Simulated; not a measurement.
**Abstraction of Cl: C2H5ClSi + SbH2 → C2H5Si + SbH2Cl**

Species: C2H5ClSi `C=C[SiH2]Cl`, singlet; SbH2 `[SbH2]`, doublet; C2H5Si `C=C[SiH2]`, doublet; SbH2Cl `[Cl][SbH2]`, singlet. A radical takes Cl: the energy is the difference in strength between the Si–Cl bond broken and the Sb–Cl bond made.

Shapes, held fixed at every level: PBE0-D4/def2-TZVP. Flexible molecules stand in one conformer, not always the lowest. Programs: an electronic-structure code. The zero-point and thermal change to 298 K, harmonic and unscaled (PBE0-D4/def2-TZVP), is -2.2 kJ/mol.

| level | kind | ΔH(298 K) (kJ/mol) | core time (sum over the molecules) |
| --- | --- | --- | --- |
| HF/def2-TZVPP | Hartree–Fock | +145.9 | – |
| PBE-D4/def2-TZVPP | GGA | +116.1 | 17 s |
| r2SCAN-D4/def2-TZVPP | meta-GGA | +126.7 | 38 s |
| r2SCAN0-D4/def2-TZVPP | global hybrid | +136.1 | 40 s |
| wB97M-V/def2-TZVPP | range-separated hybrid | +149.2 | 78 s |
| wB97X-V/def2-TZVPP | range-separated hybrid | +141.1 | 55 s |
| B2PLYP/def2-TZVPP | double hybrid | +138.8 | 35 s |

B2PLYP/def2-TZVPP gives ΔH(298 K) = +138.8 kJ/mol; the levels span +116.1 to +149.2. The median of the levels is +138.8. No measured value is set beside it here. Spin contamination: C2H5Si (⟨S²⟩ up to 0.90). Open shells run unrestricted unless RO is named. For atoms past krypton def2 sets carry core potentials with scalar relativity. Correlated rows may include outer-core shells of Sb, which these sets cover unevenly. Core time is wall time times threads, on shared x86 and Arm servers, and rough.

Timing: 32 timed runs behind this (inputs of 3 to 9 atoms) took 0.55 s to 2.8 min of wall time each (median 4.2 s), on 2 threads (processor not recorded). Of these: PBE-D4/def2-TZVPP single point (4 runs), 0.55 to 3.6 s each; r2SCAN0-D4/def2-TZVPP single point (4 runs), 0.9 to 9.5 s each; wB97X-V/def2-TZVPP single point (4 runs), 1.4 to 13 s each; PBE0-D4/def2-TZVP vibrational analysis (4 runs), 2.1 s to 2.8 min each. This isn't a like-for-like benchmark. The program was a development build.
